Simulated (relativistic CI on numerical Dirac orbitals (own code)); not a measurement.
# Forbidden transitions in Es23+

Method of calculation: Dirac-Coulomb-Breit CI, KLI orbitals optimised for each configuration, model QED (radiative potential, 1s self-energy scaled to tabulated hydrogen-like ionisation energies), unscaled Slater integrals (own radial code, finite nucleus).

Configurations in the expansion (outside the closed core [Kr] 4d10): 4f14.5s2.5p6.5d8, 4f14.5s2.5p6.5d7.5f, 4f14.5s2.5p5.5d9, 4f14.5s2.5p6.5d7.6s, 4f14.5s2.5p6.5d7.5g, 4f14.5s.5p6.5d9, 4f14.5s2.5p5.5d8.5f, 4f14.5s2.5p6.5d7.6p, 4f14.5s2.5p6.5d6.5f.6s, 4f14.5s2.5p6.5d6.6s.6p, 4f14.5s2.5p5.5d8.5g, 4f14.5s2.5p6.5d7.6d, 4f14.5s.5p6.5d8.5f, 4f14.5s2.5p5.5d8.6s, 4f14.5s2.5p6.5d7.6f, 4f14.5s2.5p6.5d7.7p, 4f14.5s2.5p5.5d8.6d, 4f13.5s2.5p6.5d9, 4f14.5p6.5d9.5f, 4f14.5s2.5p6.5d6.6s2, 4f14.5s2.5p6.5d5.5f.6s2, 4f14.5s2.5p6.5d5.5g.6s2, 4f14.5s2.5p5.5d6.5f.6s2, 4f14.5p6.5d10, 4f14.5p5.5d10.5f, 4f14.5p6.5d9.6s, 4f14.5p5.5d10.6s, 4f14.5p5.5d9.5f.6s. Double excitations out of closed p, d and f shells are left out; levels of such configurations are missing from the list, as are those of other unlisted configurations, and high levels can miss mixing partners. These lack a partner that the ground configuration has and come out too high: 4f14.5s2.5p5.5d8.5g, 4f14.5s2.5p5.5d8.6d.

```tsv
λ vac (Å)	Lower	Upper	Type	A (s⁻¹)	log gf
76.810	4f14.5s2.5p6.5d8 3F_4 [1]	4f14.5s2.5p6.5d7.6s 3P_2 [82]	E2	1.67e+07	-4.13
76.974	4f14.5s2.5p6.5d8 3F_4 [1]	4f14.5s2.5p6.5d7.6s 3H_6 [80]	E2	1.44e+07	-3.78
77.525	4f14.5s2.5p6.5d8 3F_4 [1]	4f14.5s2.5p6.5d7.6s 3F_4 [70]	E2	5.59e+06	-4.34
77.681	4f14.5s2.5p6.5d8 3F_4 [1]	4f14.5s2.5p6.5d7.6s 5P_3 [64]	E2	9.15e+06	-4.24
78.141	4f14.5s2.5p6.5d8 3F_4 [1]	4f14.5s2.5p6.5d7.6s 5F_5 [62]	E2	1.09e+07	-3.96
78.178	4f14.5s2.5p6.5d8 1D_2 [2]	4f14.5s2.5p6.5d7.6s 3P_1 [78]	E2	1.47e+07	-4.39
78.814	4f14.5s2.5p6.5d8 1D_2 [2]	4f14.5s2.5p6.5d7.6s 5P_2 [65]	E2	8.68e+06	-4.39
79.222	4f14.5s2.5p6.5d8 3F_4 [1]	4f14.5s2.5p6.5d7.6s 5F_4 [56]	E2	6.24e+06	-4.28
84.666	4f14.5s2.5p6.5d8 3F_4 [1]	4f14.5s2.5p6.5d7.6s 3D_3 [26]	E2	9.61e+06	-4.14
85.284	4f14.5s2.5p6.5d8 1D_2 [2]	4f14.5s2.5p6.5d7.6s 1D_2 [30]	E2	1.01e+07	-4.26
85.578	4f14.5s2.5p6.5d8 3F_4 [1]	4f14.5s2.5p6.5d7.6s 3P_2 [23]	E2	8.16e+06	-4.35
85.885	4f14.5s2.5p6.5d8 3F_3 [4]	4f14.5s2.5p6.5d7.6s 3F_4 [70]	E2	1.20e+07	-3.92
86.076	4f14.5s2.5p6.5d8 3F_3 [4]	4f14.5s2.5p6.5d7.6s 5P_3 [64]	E2	6.17e+06	-4.32
86.406	4f14.5s2.5p6.5d8 3P_2 [5]	4f14.5s2.5p6.5d7.6s 3P_2 [82]	E2	1.10e+07	-4.21
86.483	4f14.5s2.5p6.5d8 1D_2 [2]	4f14.5s2.5p6.5d7.6s 3P_1 [24]	E2	2.09e+07	-4.15
86.651	4f14.5s2.5p6.5d8 3F_4 [1]	4f14.5s2.5p6.5d7.6s 3F_4 [16]	E2	2.05e+07	-3.68
87.312	4f14.5s2.5p6.5d8 3P_2 [5]	4f14.5s2.5p6.5d7.6s 3F_4 [70]	E2	5.31e+06	-4.26
87.319	4f14.5s2.5p6.5d8 3F_3 [4]	4f14.5s2.5p6.5d7.6s 5F_3 [58]	E2	8.03e+06	-4.19
87.939	4f14.5s2.5p6.5d8 3F_4 [1]	4f14.5s2.5p6.5d7.6s 5F_5 [13]	E2	4.36e+06	-4.26
88.070	4f14.5s2.5p6.5d8 1D_2 [2]	4f14.5s2.5p6.5d7.6s 3F_4 [16]	E2	6.30e+06	-4.18
```

Terms are leading LS components. Brackets give the number of a level in order of energy, since labels repeat. The list gives strong lines, with weight on those to low levels, among the lowest 400 of 6996 levels, so that lines to higher ones, which can be the strongest, are missing. Levels whose partners in the same complex of configurations lie outside the list can be far off, and so can their lines. Rates are taken at the computed energies, electric ones in the length gauge.

At this charge energies of transitions that change n are usually good to better than 1 %, and those within a shell (Δn = 0) to a few per cent. Terms inside the open d or f shell come out 10 to 20 % too wide with unscaled integrals.

LS names give the leading component of a level, which can be under half, so a name can repeat, a term be missing and a line seem to break the LS rules.

Cost: the calculation behind this took 14 s (wall time) on one thread of Intel Xeon Platinum 8259CL (Skylake/Cascade Lake). The host was shared with other jobs.
